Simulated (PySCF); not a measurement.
**C₆ coefficients of unlike pairs at UHF**

Calculated with PySCF 2.14 from the dipole response of each species, C₆(A,B) = (3/π) ∫ α_A(iu) α_B(iu) du, in atomic units, from isotropic polarisabilities. For ions this is the dispersion term alone; charge-induced terms of lower order in 1/R come first.

```tsv
species	configuration	basis	relativity	α (bohr³)	C₆ (like pair)
Rn³⁺	[Xe] 4f14 5d10 6s2 6p3 (4S)	aug-cc-pV5Z-PP with ECP60MDF (8s8p6d4f3g2h)	core potential	11.14	79.81
Li	[He] 2s1 (2S)	def2-TZVPPD (5s4p1d)	none	166.6	1446
Rb⁻	[Kr] 5s2 (1S)	aug-cc-pwCVTZ-X2C with one added diffuse shell each of s, p, d, f type (11s10p8d4f)	spin-free X2C	2839	135300
Mo²⁺	[Kr] 4d4 (5D)	aug-cc-pwCVDZ-PP with ECP28MDF (6s6p5d3f)	core potential	9.226	48.75
```

Task: Estimate C₆ for Mo²⁺ with Li.

Result: The integral gives 147.1. The combination rule 2 C_A C_B / (C_A α_B/α_A + C_B α_A/α_B) gives 146.8 and the geometric mean 265.5.

No spin-orbit coupling is included, so Rn³⁺, close to jj coupling, stand for model states.

The other pairs:

| pair | C₆ |
| --- | --- |
| Mo²⁺, Rn³⁺ | 62.30 |
| Rb⁻, Rn³⁺ | 1174 |
| Li, Rn³⁺ | 181.0 |
| Rb⁻, Li | 12410 |
| Mo²⁺, Rb⁻ | 961.7 |
